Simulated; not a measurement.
C9H16Hf⁻, that is Hf(C5H4Me)Me3 with one electron more. The state is a doublet with charge -1. Geometry r2SCAN-D4/def2-SVP, that of the neutral singlet; atoms count from 1.

```
atom   x (Å)   y (Å)   z (Å)
 Hf1  -0.510  -0.416  -0.350
  C2   1.180   0.996   0.943
  C3   2.367   1.574   0.234
  C4  -0.091   1.620   1.106
  C5  -0.924   0.748   1.861
  C6  -0.179  -0.419   2.163
  C7   1.118  -0.268   1.593
  H8   3.042   0.785  -0.131
  H9   2.949   2.217   0.917
 H10   2.067   2.197  -0.623
 H11  -0.371   2.600   0.718
 H12  -1.964   0.933   2.136
 H13  -0.542  -1.286   2.716
 H14   1.930  -0.995   1.641
 C15  -1.154   1.062  -1.892
 H16  -0.376   1.780  -2.212
 H17  -2.039   1.655  -1.598
 H18  -1.442   0.480  -2.793
 C19  -2.253  -1.779  -0.081
 H20  -2.570  -2.115  -1.090
 H21  -3.138  -1.323   0.399
 H22  -2.008  -2.691   0.495
 C23   1.034  -1.660  -1.372
 H24   1.364  -2.547  -0.800
 H25   1.945  -1.112  -1.675
 H26   0.565  -2.037  -2.305
```

In the def2 sets Hf takes a core potential; there is no spin–orbit coupling. Single mean-field runs in def2-TZVP are fitted with def2-universal-jkfit. The highest occupied level of the charge -1 doublet lies above zero (up to 2.29 eV). By energy differences it is unbound by 0.80 eV (vertical, against the charge 0 singlet, at PBE0-D4/def2-TZVP) and held by the finite basis.

**Question.** Estimate the Mulliken populations from the PBE0/def2-TZVP orbitals of the program.

**Answer.** 
| atom | charge (e) | spin (α − β) | d electrons |
| --- | --- | --- | --- |
| Hf1 | 1.21 | 0.78 | 2.04 |
| C2 | 0.06 | 0.08 | – |
| C3 | -0.45 | -0.01 | – |
| C4 | -0.21 | -0.05 | – |
| C5 | -0.20 | 0.05 | – |
| C6 | -0.19 | 0.07 | – |
| C7 | -0.24 | 0.08 | – |
| H8 | 0.12 | 0.00 | – |
| H9 | 0.09 | 0.02 | – |
| H10 | 0.12 | 0.00 | – |
| H11 | 0.09 | 0.00 | – |
| H12 | 0.09 | 0.00 | – |
| H13 | 0.09 | -0.01 | – |
| H14 | 0.09 | -0.01 | – |
| C15 | -0.83 | -0.06 | – |
| H16 | 0.09 | 0.02 | – |
| H17 | 0.10 | 0.01 | – |
| H18 | 0.09 | 0.00 | – |
| C19 | -0.84 | -0.02 | – |
| H20 | 0.10 | 0.00 | – |
| H21 | 0.10 | 0.00 | – |
| H22 | 0.09 | 0.01 | – |
| C23 | -0.88 | 0.00 | – |
| H24 | 0.10 | 0.01 | – |
| H25 | 0.10 | 0.00 | – |
| H26 | 0.10 | 0.01 | – |
Mulliken values depend strongly on the basis.

**Question.** Where does the spin sit?

**Answer.** Summed by element: Hf 0.78, C 0.15, H 0.07, of 1 unpaired in all. Largest on single atoms: Hf1 0.78, C2 0.08, C7 0.08.

**Question.** And the Mayer bond orders between heavy atoms (over 0.3)?

**Answer.** Hf1–C6 0.34 (2.53 Å); Hf1–C7 0.35 (2.54 Å); Hf1–C15 0.74 (2.23 Å); Hf1–C19 0.73 (2.23 Å); Hf1–C23 0.70 (2.23 Å); C2–C3 0.92 (1.50 Å); C2–C4 1.29 (1.42 Å); C2–C7 1.23 (1.42 Å); C4–C5 1.34 (1.42 Å); C5–C6 1.25 (1.42 Å); C6–C7 1.24 (1.42 Å).
